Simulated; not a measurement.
# What a proton shuttle does

CH₆Cl₂Si₂ ([CH3][Si]([SiH3])([Cl])[Cl]) + H₂O → CH₄Cl₂OSi ([CH3][Si]([OH])([Cl])[Cl]) + SiH₄ (links in brackets), a four-centre ligand exchange, has a barrier of 45.01 kcal/mol above its start structure and a step energy of -24.15 kcal/mol. One H₂O is now added to the ring of the saddle, taking the hydrogen and handing on one of its own. Gas-phase electronic energies, without zero-point energy, by CCSD(T) at an estimated basis limit (MP2 extrapolated from triple and quadruple zeta, plus CCSD(T) − MP2 in triple zeta); the program, def2-TZVPP and QZVPP, frozen cores, on PBE0-D4/def2-TZVP structures. Extrapolation: Hartree–Fock as exp(−7.88 √X), correlation as X^−2.97. Each barrier counts from its own start structure, which holds all the molecules, is reached by relaxing down from the saddle and may not be the deepest complex; no counterpoise correction.

Task: What are the barrier and the step energy with the shuttle? (Judge from chemistry; the value comes from the calculation.)

Result: Computed: Barrier 49.31 kcal/mol, 4.30 kcal/mol higher than without; step energy -25.60 kcal/mol, both from the start structure. Counted from all the molecules apart, the saddle lies at 37.58 kcal/mol with the shuttle and at 40.71 kcal/mol without; the start well goes from -4.30 to -11.73 kcal/mol. At the saddle the angle at each passing proton is O–H···Si 145° without the shuttle, against O–H···O 140° and O–H···Si 151° with it. Bringing in the extra molecule costs entropy, which these electronic energies leave out.

The T1 diagnostic stays at or below 0.012.

For scale, one of the runs: CCSD(T)/def2-TZVPP, 401 basis functions, launched by `dft run in.yaml --threads 4 --pin off --events-out ev --progress --plain --max-ram 66560MiB --backend cuda --devices 0, --max-vram 37GiB`. Hardware: 4 CPU threads of an AMD EPYC 7R13 and a share of one NVIDIA H100, shared host. Wall time 25 s; peak host memory 1 GiB.
